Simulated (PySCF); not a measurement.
Property card for [PtF6]2- (`[F][Pt-2]([F])([F])([F])([F])[F]`)

Compound: [PtF6]2- (charge -2 and singlet state).
Structure used (PBE0-D3(BJ)/def2-SVP), in Å, numbered top down from 1:
```
atom  x, y, z in Å
Pt1    0.0000    0.0000    0.0000
F2    -0.0189   -0.0099    1.9507
F3     0.0188    0.0099   -1.9507
F4     1.9507    0.0061    0.0186
F5    -1.9507   -0.0061   -0.0187
F6    -0.0052    1.9508    0.0099
F7     0.0053   -1.9508   -0.0098
```

From PBE0-D3(BJ)/def2-SVP geometry optimisation, gas phase, def2 core potentials past Kr (PySCF):

| Property | Result |
| --- | --- |
| Point group | Oh |
| Rotational constants A, B, C | 1.748, 1.747, 1.747 GHz |

PBE0/pcSseg-1 (def2-TZVP on Pt) ground state (PySCF):

| Item | Value |
| --- | --- |
| HOMO energy | 2.16 eV |
| LUMO energy | 8.18 eV |
| HOMO–LUMO gap | 6.02 eV |
| Lowest Mulliken atomic charge | -0.52 e on F2/F3/F4/F5/F6/F7 |
| Highest Mulliken atomic charge | +1.12 e on Pt1 |
| Mayer bond orders between heavy atoms | Pt1–F2 0.72, Pt1–F3 0.72, Pt1–F4 0.72, Pt1–F5 0.72, Pt1–F6 0.72, Pt1–F7 0.72 |

Monoisotopic mass to charge of the ion (most abundant isotopes, electron mass counted): 154.4782.

The rotational constants are those of a spherical top; the small spread among constants that symmetry makes equal is optimisation noise. With B = h/(8π²I), that is 505.379 GHz u Å² over I, the principal moments of inertia are 289.1, 289.2 and 289.3 u Å² (most abundant isotopes).

Whether so highly charged an anion holds all its electrons in the gas phase wasn't checked; a finite basis holds them in any case. No counter-ion or solvent screens the charge of this multiply charged ion. Atoms past krypton carry effective core potentials; spin–orbit coupling is left out. The HOMO energy is positive, so at this level the finite basis confines the outermost electrons. No diffuse functions stand in pcSseg-1 (def2-TZVP on Pt), which bears on an anion's orbital energies.

Wall-clock times with 7 atoms in the input: PBE0/pcSseg-1 Pt:def2-TZVP NMR shielding, 12 s; PBE0-D3(BJ)/def2-SVP geometry optimisation, 26 s. They ran on one thread (processor not recorded). Each time covers all that its run computed.
